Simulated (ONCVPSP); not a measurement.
# astatine (At), ONCV: configuration errors across variants

```json
{"Element": "astatine", "Generator": "ONCVPSP 4.0.1", "Type": "optimised norm-conserving Vanderbilt (ONCV)", "Functional": "PBE", "Relativity": "scalar-relativistic", "Frozen core": "[Xe] 4f14 5d10", "Valence charge": "7", "Reference configuration": "6s2 6p4.5 (charge +0.5)", "Partial waves": "6s: rc 1.80 bohr, ncon 3, nbas 6, qcut 3.3 1/bohr, 2 projectors, debl 0.7 Ha; 6p: rc 2.35 bohr, ncon 3, nbas 6, qcut 3.7 1/bohr, 3 projectors, debl 2.3 Ha; d scattering state at 0.44 Ha: rc 2.35 bohr, ncon 5, nbas 8, qcut 3.9 1/bohr, 2 projectors, debl 0.4 Ha", "Local potential": "polynomial inside 1.65 bohr (lpopt 5, dvloc0 0 Ha)", "Core correction": "none"}
```

In the s channel the program set the typed energies aside and used -0.863, 0.250 Ha.

All-electron excitation energies from the reference (eV): (1) 6s2 6p5 -4.267; (2) 6s2 6p4 6.218; (3) 6s2 6p3 24.920; (4) 6s1 6p6 8.598.

3 further variants failed, have other tests or another functional or relativity, and are left out.

A true bound ghost makes a file unfit for plane-wave use even where its test errors are small: the radial tests pick states by their node count and pass the ghost by.

Errors AE − PS in meV (a dash: test not solved or not reliable):

```json
{"change": "base", "(1)": "+1.0", "(2)": "-4.1", "(3)": "-29", "(4)": "+6.9", "bound ghosts": "d, s", "GHOST(+) flags above zero": "p, d"}
{"change": "d: debl 0.75", "(1)": "+1.0", "(2)": "-4.1", "(3)": "-29", "(4)": "+6.9", "bound ghosts": "d, s", "GHOST(+) flags above zero": "p, d"}
{"change": "d: rc 2.14", "(1)": "+1.0", "(2)": "-4.1", "(3)": "-29", "(4)": "+6.9", "bound ghosts": "d, s", "GHOST(+) flags above zero": "p, d"}
```

(1) Give the same row for: s: qcut 3.2.

Answers

(1) +1.0, -4.1, -29, +6.7; bound ghosts: d, s; GHOST(+) flags above zero: p, d.

Run times: 4 timed runs behind this took 6.2 to 6.7 s of wall time each, on one thread (processor not recorded).
